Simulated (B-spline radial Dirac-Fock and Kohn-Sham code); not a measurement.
# Radiative decay of the M3 hole in Rf⁴⁺

System: rutherfordium as Rf⁴⁺, configuration [Rn] 5f14 (predicted ground configuration).

Input of the calculation (task.json; shells as n, l, electrons):

```json
{"items": [{
  "Z": 104,
  "q": 4,
  "cfg": [[1, 0, 2], [2, 0, 2], [2, 1, 6], [3, 0, 2], [3, 1, 6], [3, 2, 10], [4, 0, 2], [4, 1, 6], [4, 2, 10], [4, 3, 14], [5, 0, 2], [5, 1, 6], [5, 2, 10], [5, 3, 14], [6, 0, 2], [6, 1, 6]],
  "A": 267,
  "rrms": 5.9532,
  "do": ["binding", "quiet", "decay"],
  "holes": ["K", "L1", "L2", "L3", "M1", "M2", "M3", "M4", "M5", "N1", "N2", "N3", "N4", "N5", "N6", "N7"]
}]}
```

Run with: `python xray_run.py task.json out`

Calculated with a radial atomic solver, using independent-particle radiative and Coulomb Auger rates from relativistic LDA hole-state orbitals, with Dirac-Fock energies.

```csv
line,multipole,energy (eV),width (meV),share (%)
M3-M4,E1,702.6,0.207,0.0711
M3-M5,E1,1015.3,6.13,2.10
M3-N1,E1,3761.8,47.9,16.4
M3-N2,E2,3978.5,0.186,0.0637
M3-N3,E2,4451.8,0.162,0.0556
M3-N4,E1,4788.9,21.1,7.22
Mγ,E1,4870.9,152,52.2
M3-N6,E2,5315.9,0.497,0.170
M3-N7,E2,5338.5,2.97,1.02
M3-O1,E1,5484.8,13.0,4.46
M3-O2,E2,5577.8,0.0468,0.0160
M3-O3,E2,5702.2,0.0503,0.0172
M3-O4,E1,5839.0,5.24,1.80
M3-O5,E1,5857.5,39.0,13.4
M3-P1,E1,5950.4,2.73,0.937
M3-O6,E2,6013.3,0.0501,0.0172
M3-O7,E2,6016.2,0.303,0.104
```

The listed lines hold 100.0 % of the radiative rate. The radiative width is 0.292 eV in the length form and 0.291 eV in the velocity form; the two differ because the transition energies are not eigenvalue differences of the potential that gave the orbitals.
